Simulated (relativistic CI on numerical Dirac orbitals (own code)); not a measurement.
Radial Dirac CI calculation of Rf3+.

Command:

```sh
python run_levels.py task.json out
```

Input:

```
atom Rf  Z=104  charge=3  electrons=101
nucleus A=267  rms_radius_fm=5.9532
hamiltonian dirac-coulomb  breit=on  qed=on  c_scale=1
orbitals kli  potential=per-configuration
slater_scale 1
correlation none
mixing on
grid step=0.0125 r_max=40.45
scf mixing=0.4 start=green max_iterations=150 tolerance=2e-08 node_fill=0.05
configurations
  [Rn] 5f14 7s
  [Rn] 5f14 6d
  [Rn] 5f14 7p
end
```

Output:

```
SCF 1: [Rn] 5f14 7s
 iter      energy (Ha)   residual   last orbital (Ha)
    1    -38605.698075   3.73e+00     -2.05212
    2    -38684.073581   1.38e+00     -1.37412
    3    -38690.144311   4.63e-01     -1.18478
    4    -38690.936580   2.79e-01     -1.16426
    5    -38691.154895   7.08e-02     -1.13655
    6    -38691.150429   2.58e-02     -1.12498
    7    -38691.157131   6.99e-03     -1.12694
    8    -38691.159594   2.04e-03     -1.12784
    9    -38691.159151   1.24e-04     -1.12755
   10    -38691.159120   1.60e-05     -1.12753
   11    -38691.159124   5.95e-07     -1.12753
   12    -38691.159124   3.23e-07     -1.12753
   13    -38691.159124   2.30e-09     -1.12753
SCF 2: [Rn] 5f14 6d
 iter      energy (Ha)   residual   last orbital (Ha)
    1    -38604.268368   3.74e+00     -2.78724
    2    -38684.049182   1.38e+00     -1.47198
    3    -38690.089785   4.67e-01     -1.16213
    4    -38690.885296   2.84e-01     -1.14848
    5    -38691.119004   7.50e-02     -1.10036
    6    -38691.117037   2.56e-02     -1.08007
    7    -38691.124537   3.23e-03     -1.08465
    8    -38691.126013   2.80e-03     -1.08593
    9    -38691.125715   1.44e-03     -1.08561
   10    -38691.125394   1.31e-05     -1.08525
   11    -38691.125399   1.55e-05     -1.08526
   12    -38691.125394   6.05e-06     -1.08525
   13    -38691.125396   2.17e-06     -1.08525
   14    -38691.125395   1.38e-07     -1.08525
   15    -38691.125396   1.48e-08     -1.08525
SCF 3: [Rn] 5f14 7p
 iter      energy (Ha)   residual   last orbital (Ha)
    1    -38605.768966   3.72e+00     -1.32321
    2    -38683.753836   1.38e+00     -0.93843
    3    -38689.873432   4.63e-01     -0.83384
    4    -38690.657503   2.67e-01     -0.82000
    5    -38690.864159   6.44e-02     -0.80570
    6    -38690.860606   2.54e-02     -0.79880
    7    -38690.866682   7.44e-03     -0.79965
    8    -38690.869009   1.58e-03     -0.80001
    9    -38690.868695   1.06e-04     -0.79989
   10    -38690.868673   3.75e-06     -0.79988
   11    -38690.868673   5.07e-07     -0.79988
   12    -38690.868673   3.72e-07     -0.79988
   13    -38690.868673   2.25e-09     -0.79988
orbital energies (Ha): 5d3/2 -7.7218  5d5/2 -7.0548  5f5/2 -1.8344  5f7/2 -1.7259  6s -3.9513  6p1/2 -2.9441  6p3/2 -2.1700  7s -1.1275
configuration averages (Ha): Dirac-Coulomb, Breit, QED
  7s                          -38691.159124   59.490825   42.801971
  6d                          -38691.125396   59.489890   42.800292
  7p                          -38690.868673   59.490706   42.800720
levels: no., configuration, term, J, E (cm-1), weight
   1 7s                     2S   1/2              0.0  1.00
   2 6d                     2D   3/2           2358.8  1.00
   3 6d                     2D   5/2           9808.9  1.00
   4 7p                     2P*  1/2          48906.0  1.00
   5 7p                     2P*  3/2          70715.5  1.00
lowest total energy -38588.866328 Ha
end: converged
```

Against the reference input this run has: end of the grid at 40.45 bohr. The reference run ends at -38588.866328 Ha with Breit and QED terms. The change (end of the grid at 40.45 bohr) leaves the energy and the levels as they were.

With so few configurations and no correlation, terms lie too far apart (by 10 to 50 % or more near neutrality), their order can be wrong, and levels of other configurations are missing.
